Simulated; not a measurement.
Consider the cleavage of the Al–B bond: `C[BH][Al]([OH])[F]` + H₂Te → `[OH][Al]([F])[TeH]` + `BC`.

Isolated molecules relaxed with PBE0-D4/def2-TZVP; ΔE leaves out vibrations. CBS: MP2 limit from def2 TZ/QZ plus the TZ coupled-cluster correction, frozen cores. This one scheme is used for every species. Functionals use def2-TZVPP. HSE06 is defined as in plane-wave codes. def2 core potentials past Kr. For Te outer-core shells are correlated without core-valence functions, which leaves a few kJ/mol of doubt a bond. One conformer a species, not always the lowest.

```csv
level,ΔE (kJ/mol)
ωB97M-V,-133.8
r2SCANh,-140.2
HSE06,-133.2
MP2/def2-SVP,-136.5
MP2/def2-TZVPP,-147.8
SCS-MP2/def2-TZVPP,-142.6
HF/def2-QZVPP,-146.7
CCSD/CBS(def2),-139.8
```

What does CCSD(T)/CBS give? (Best estimate.)

The program gave: -139.6 kJ/mol. The listed levels differ from it by 5.8, -0.6, 6.4, 3.1, -8.2, -3.0, -7.1, -0.2 kJ/mol.

Largest T1 diagnostic among the species: 0.012.

At CCSD(T), def2-SVP lies +14.8 kJ/mol from the extrapolated value and def2-TZVPP +6.3 kJ/mol. From PBE to PBE0 (25 % exact exchange), in def2-TZVPP and without D4, ΔE moves by −7.3 kJ/mol. Leaving LDA and LC-ωPBE aside and taking each functional with its dispersion term where it has one, the values, not all of them listed here, spread over 16.7 kJ/mol, from PBE-QIDH to BLYP-D4. LDA lies +3.1 kJ/mol from PBE without D4.

CCSD(T)/CBS has its own doubt, a few kJ/mol and more with outer-core shells, so smaller differences from it don't rank the levels.

Wall times of runs on species here (3 to 10 atoms): PBE0-D4/def2-TZVPP single point (4 runs), 0.25 to 3 s each; CCSD(T)/def2-SVP single point (4 runs), 0.25 to 4.1 s each; MP2/def2-QZVPP single point (2 runs), 15 to 16 s each; PBE0-D4/def2-TZVP vibrational analysis (4 runs), 1.5 s to 1.9 min each. They ran on 2 to 4 threads of Arm Neoverse V1 (where recorded). Some hosts were shared with other jobs. The program was a development build.
